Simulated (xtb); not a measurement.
HO₃S, charge +1, singlet, at a GFN2-xTB geometry, atoms displaced at random by about 0.1 Å a coordinate.

Input for xtb:
```
$ xtb mol.xyz --gfn 2 --chrg 1 --opt --json

# file mol.xyz
5

O     -0.50197106     1.31658169    -0.64642613
S     -0.10466580     0.01749688     0.03620182
O     -0.88839771    -1.29998424     0.55761854
O      1.36866314    -0.05048053     0.03854931
H      2.10872632     0.75088771    -0.23749392
```

**Question.** What does this run give for the total energy at the end of the optimisation, HOMO-LUMO gap?

**Answer.** 
```yaml
total_energy_at_the_end_of_the_optimisation: -15.403483 Ha
HOMO-LUMO gap: 4.42 eV
```
